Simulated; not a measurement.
Basis sets compared for SiH2Me(nBu) (C₅H₁₄Si). Charge 0, multiplicity 1. Geometry PBE-D4/def2-SVP. The program on 4 threads of Arm Neoverse V1 on a shared host; times are rough, and most runs start from earlier orbitals.

Cartesian coordinates in Å:
```
C -2.753 1.235 1.623
C -0.246 -0.069 0.274
C 1.261 -0.022 -0.023
C 1.802 -1.232 -0.802
C 1.246 -1.373 -2.221
Si -0.897 1.396 1.291
H -0.149 1.466 2.602
H -0.621 2.682 0.549
H -2.975 0.306 2.186
H -3.324 1.204 0.672
H -3.128 2.093 2.218
H -0.499 -1.004 0.824
H -0.835 -0.107 -0.669
H 1.499 0.908 -0.588
H 1.820 0.062 0.936
H 2.910 -1.157 -0.850
H 1.587 -2.159 -0.224
H 1.697 -2.238 -2.749
H 0.147 -1.525 -2.224
H 1.456 -0.466 -2.827
```

Another isomer (singlet) lies 0.90 eV lower at PBE0-D4/def2-TZVP; other spin states weren't run for this one.

Binding counts from free atoms (C triplet, Si triplet, H doublet) in the same basis, without a counterpoise term.

```json
{"level": "PBE-D4/def2-SVP", "functions": "158", "energy (Eh)": "-487.7961", "HOMO (eV)": "-6.84", "LUMO (eV)": "0.66", "binding per atom (eV)": "3.99", "wall time": "1.6 s"}
{"level": "PBE0-D4/def2-SVP", "functions": "158", "energy (Eh)": "-487.8746", "HOMO (eV)": "-8.14", "LUMO (eV)": "1.50", "binding per atom (eV)": "3.97", "wall time": "2.3 s"}
```

Question: Estimate the rows for PBE-D4/def2-TZVP (with forces), PBE0-D4/def2-TZVP.

Answer: 
```tsv
level	functions	energy (Eh)	HOMO (eV)	LUMO (eV)	binding per atom (eV)	wall time
PBE-D4/def2-TZVP (with forces)	276	-488.1132	-6.87	0.15	3.97	3.8 s
PBE0-D4/def2-TZVP	276	-488.1840	-8.12	0.94	3.94	5.5 s
```
